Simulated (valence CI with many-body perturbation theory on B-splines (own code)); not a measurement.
# Hyperfine factors and g values of Th LXXVI

Computed by relativistic CI+MBPT: five valence electrons over a frozen Dirac-Fock core [Ne], a basis of 9 s, 9 p, 8 d, 6 f, 3 g, 1 h functions for each j, with the one-electron correlation potential Σ1 (screened to all orders), the two-electron term Σ2, the three-electron term Σ3, Breit, model QED; selected single and double excitations, second order for the rest (own B-spline code, finite nucleus).

The last digits are not significant, and no measured levels were compared; by estimate large intervals hold to a few tenths of a per cent, small ones and those within an open d or f shell to about a per cent. Among the levels kept, up to 620 cm⁻¹ of a level comes from second order outside the variational space, and about a tenth of that is noise between levels of different J, which matters for small intervals.

A/g_I is the dipole constant over the nuclear g factor μ/I (μ in nuclear magnetons, uniformly magnetised nucleus), B/Q the quadrupole constant per barn. Both hold the static response of the core; the bare values leave it out. Large factors of s and p1/2 electrons are usually good to 5 to 10 %; those of open d and f shells near neutrality can be off by tens of per cent, and small factors of p3/2, d and f electrons come from cancelling terms and can be off by a factor of two or in sign, in half-filled shells by more. B is blank for J = 1/2, where it vanishes, and for nearly pure S terms. Energies count from the lowest level.

Levels are named by their leading jj configuration (3d3/2^4 stands for four electrons in 3d with j = 3/2), which in mixed levels can hold well under half, so a name can repeat and another be missing. Letters in brackets count levels of one name in rising energy.

| Level | E (eV) | g | A/g_I (MHz) | A/g_I bare | B/Q (MHz/b) | B/Q bare |
| --- | --- | --- | --- | --- | --- | --- |
| (3s^2 3p1/2^2 3p3/2) J=3/2 | 0.0 | 1.323 | 421000 | 419000 | 878000 | 868000 |
| (3s^2 3p1/2^2 3d3/2) J=3/2 | 296.0 | 0.774 | 228000 | 235000 | 157000 | 161000 |
| (3s^2 3p1/2^2 3d5/2) J=5/2 | 515.0 | 1.184 | 88100 | 93200 | 145000 | 148000 |
| (3s^2 3p1/2 3p3/2^2) J=3/2 | 909.2 | 1.448 | -587000 | -573000 | 36600 | 36100 |
| (3s^2 3p1/2 3p3/2^2) J=5/2 | 923.5 | 1.178 | 1440000 | 1420000 | -1740 | -1710 |
| (3s^2 3p1/2 3p3/2^2) J=1/2 | 943.6 | 0.636 | 5500000 | 5410000 |  |  |
| (3s 3p1/2^2 3p3/2^2) J=5/2 | 1151.3 | 1.439 | 3270000 | 3220000 | 109000 | 108000 |
| (3s 3p1/2^2 3p3/2^2) J=3/2 | 1183.8 | 1.122 | -1720000 | -1680000 | -70800 | -69600 |
| (3s 3p1/2^2 3p3/2^2) J=1/2 | 1190.7 | 1.893 | 1.33e+07 | 1.30e+07 |  |  |
| (3s^2 3p1/2 3p3/2 3d3/2) J=5/2 [a] | 1200.7 | 0.955 | 1070000 | 1060000 | -68300 | -65000 |
| (3s^2 3p1/2 3p3/2 3d3/2) J=1/2 [a] | 1205.8 | 0.295 | 2030000 | 2010000 |  |  |
| (3s^2 3p1/2 3p3/2 3d3/2) J=3/2 [a] | 1207.5 | 0.909 | 1070000 | 1060000 | -483000 | -479000 |
| (3s^2 3p1/2 3p3/2 3d3/2) J=7/2 | 1215.8 | 1.000 | 1060000 | 1050000 | 1010000 | 1010000 |
| (3s^2 3p1/2 3p3/2 3d3/2) J=5/2 [b] | 1256.3 | 1.134 | 6370 | 13800 | 926000 | 919000 |
| (3s^2 3p1/2 3p3/2 3d3/2) J=1/2 [b] | 1272.8 | 1.656 | 4220000 | 4140000 |  |  |
| (3s^2 3p1/2 3p3/2 3d3/2) J=3/2 [b] | 1276.6 | 1.196 | -623000 | -604000 | 40500 | 38100 |
| (3s^2 3p1/2 3p3/2 3d5/2) J=7/2 [a] | 1401.9 | 1.295 | -371000 | -359000 | 958000 | 952000 |
| (3s^2 3p1/2 3p3/2 3d5/2) J=9/2 | 1417.7 | 1.168 | 801000 | 793000 | 1010000 | 1010000 |
| (3s^2 3p1/2 3p3/2 3d5/2) J=3/2 [a] | 1419.6 | 1.310 | -951000 | -928000 | -339000 | -334000 |
| (3s^2 3p1/2 3p3/2 3d5/2) J=5/2 [a] | 1424.0 | 1.098 | 1070000 | 1060000 | -632000 | -623000 |
| (3s 3p1/2^2 3p3/2 3d3/2) J=5/2 [a] | 1442.9 | 1.232 | 2650000 | 2610000 | 274000 | 270000 |
| (3s 3p1/2^2 3p3/2 3d3/2) J=3/2 [a] | 1445.3 | 1.211 | 1060000 | 1050000 | 32200 | 29000 |
| (3s^2 3p1/2 3p3/2 3d5/2) J=5/2 [b] | 1445.4 | 1.284 | -382000 | -370000 | -14600 | -12600 |
| (3s 3p1/2^2 3p3/2 3d3/2) J=1/2 [a] | 1449.0 | 2.269 | 7930000 | 7790000 |  |  |
| (3s^2 3p1/2 3p3/2 3d5/2) J=7/2 [b] | 1449.6 | 1.126 | 942000 | 932000 | -63700 | -60000 |
| (3s 3p1/2^2 3p3/2 3d3/2) J=7/2 | 1457.5 | 1.206 | 2470000 | 2430000 | 998000 | 992000 |
| (3s^2 3p1/2 3p3/2 3d5/2) J=3/2 [b] | 1461.0 | 0.931 | 1700000 | 1680000 | 83300 | 83500 |
| (3s^2 3p1/2 3p3/2 3d5/2) J=1/2 | 1464.9 | 1.217 | -1800000 | -1760000 |  |  |
| (3s 3p1/2^2 3p3/2 3d3/2) J=3/2 [b] | 1478.8 | 1.007 | 1550000 | 1530000 | -429000 | -424000 |
| (3s 3p1/2^2 3p3/2 3d3/2) J=5/2 [b] | 1487.4 | 0.832 | -278000 | -264000 | 393000 | 392000 |
| (3s 3p1/2^2 3p3/2 3d3/2) J=1/2 [b] | 1496.7 | 0.543 | 2830000 | 2790000 |  |  |
| (3s^2 3p1/2 3d3/2^2) J=5/2 | 1520.7 | 0.828 | 393000 | 396000 | 282000 | 281000 |
| (3s^2 3p1/2 3d3/2^2) J=1/2 | 1574.1 | 0.631 | 5410000 | 5320000 |  |  |
| (3s^2 3p1/2 3d3/2^2) J=3/2 | 1580.2 | 0.800 | -830000 | -805000 | -71100 | -69900 |
| (3s 3p1/2^2 3p3/2 3d5/2) J=9/2 | 1643.2 | 1.324 | 1910000 | 1890000 | 1010000 | 1000000 |
| (3s 3p1/2^2 3p3/2 3d5/2) J=5/2 [a] | 1666.0 | 1.354 | 2900000 | 2860000 | -482000 | -476000 |
| (3s 3p1/2^2 3p3/2 3d5/2) J=7/2 [a] | 1674.6 | 1.264 | 1250000 | 1240000 | 433000 | 431000 |
| (3s 3p1/2^2 3p3/2 3d5/2) J=3/2 [a] | 1679.9 | 1.110 | -1800000 | -1760000 | -486000 | -481000 |
| (3s 3p1/2^2 3p3/2 3d5/2) J=7/2 [b] | 1693.9 | 1.169 | -318000 | -304000 | 436000 | 436000 |
| (3s 3p1/2^2 3p3/2 3d5/2) J=1/2 | 1708.9 | 0.739 | -5160000 | -5060000 |  |  |

(1) Take the isotope of mass number 229, with I = 5/2, μ = 0.46 μN, leaving out the quadrupole term. What is the hyperfine structure of (3s^2 3p1/2 3p3/2^2) J=3/2?

Answers

(1) From the table A = -108000 MHz. Shifts from the centre of gravity in MHz: F = 1: 567000, F = 2: 351000, F = 3: 27000, F = 4: -405000.

Cost: the run behind this took 3 min (wall time) on one thread of Arm Neoverse V1. The host was shared with other jobs, which can slow a run.
